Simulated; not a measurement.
Born–Oppenheimer molecular dynamics of CH₄Zn (6 atoms, charge 0, multiplicity 1). It goes on from the last frame of an earlier run, with new velocities.

Level of theory: RKS revPBE-D4/def2-SVP.

```yaml
ensemble: NVE (Milne-controlled integrator)
time_step: 0.5 fs
steps_asked: 166
starting_velocities_drawn_for: 700 K
seed: 598426
```

First frame:

```xyz
6
Properties=species:S:1:pos:R:3
C 0.131 -0.604 -0.590
Zn -0.006 0.606 0.922
H 1.045 -0.495 -1.146
H -0.241 -1.600 -0.340
H -0.799 -0.185 -1.397
H -0.790 1.719 1.759
```

What does the run give?

The run went to its last step.

```
steps done                                               : 166
time covered                                             : 83 fs
mean temperature over the second half                    : 989 K
spread of the potential energy over the second half      : 26.1 meV per atom
mean potential energy of the second half above the start : -24.9 meV per atom
```

The conserved energy stayed within 0.058 meV per atom of its start (net change 0.016 meV per atom), so the integration is sound. The system heated up, since it started high on the potential surface and ran downhill. A run of 0.083 ps of so small a system gives no equilibrium averages.

What happens to the structure?

The same pairs are bonded in the first frame and the last. Pairs count as bonded within 1.25 times the sum of covalent radii (0.12 Å more for H–H). This is one draw of velocities; another would differ in detail.

How do temperature and energy run in time?


| time (fs) | T (K) | potential energy less start (eV) | conserved less start (meV/atom) |
| --- | --- | --- | --- |
| 0.0 | 700 | 0.000 | 0.00 |
| 2.5 | 1129 | -0.222 | 0.02 |
| 5.0 | 781 | -0.042 | -0.02 |
| 7.5 | 919 | -0.113 | 0.01 |
| 10.0 | 853 | -0.079 | 0.02 |
| 12.5 | 619 | 0.042 | 0.01 |
| 15.0 | 1371 | -0.347 | 0.03 |
| 17.5 | 763 | -0.033 | -0.04 |
| 20.0 | 1362 | -0.342 | 0.04 |
| 22.5 | 650 | 0.026 | 0.01 |
| 25.0 | 995 | -0.152 | 0.02 |
| 27.5 | 1423 | -0.374 | 0.01 |
| 30.0 | 1286 | -0.303 | -0.04 |
| 32.5 | 1307 | -0.314 | 0.02 |
| 35.0 | 669 | 0.016 | 0.01 |
| 37.5 | 1326 | -0.323 | 0.03 |
| 40.0 | 819 | -0.062 | -0.02 |
| 42.5 | 1115 | -0.214 | 0.04 |
| 45.0 | 576 | 0.064 | 0.01 |
| 47.5 | 723 | -0.012 | 0.03 |
| 50.0 | 1082 | -0.197 | 0.01 |
| 52.5 | 548 | 0.078 | -0.03 |
| 55.0 | 1143 | -0.229 | 0.01 |
| 57.5 | 720 | -0.010 | 0.01 |
| 60.0 | 1331 | -0.326 | 0.03 |
| 62.5 | 818 | -0.061 | -0.01 |
| 65.0 | 1504 | -0.416 | 0.03 |
| 67.5 | 1205 | -0.261 | 0.02 |
| 70.0 | 1065 | -0.188 | 0.03 |
| 72.5 | 1364 | -0.343 | 0.01 |
| 75.0 | 1054 | -0.183 | 0.00 |
| 77.5 | 1397 | -0.360 | 0.00 |
| 80.0 | 434 | 0.138 | 0.01 |
| 82.5 | 722 | -0.011 | 0.02 |

Time of the run: 3.7 min on 1 thread of Arm Neoverse V2, on a shared host, peak memory 0.11 GiB.
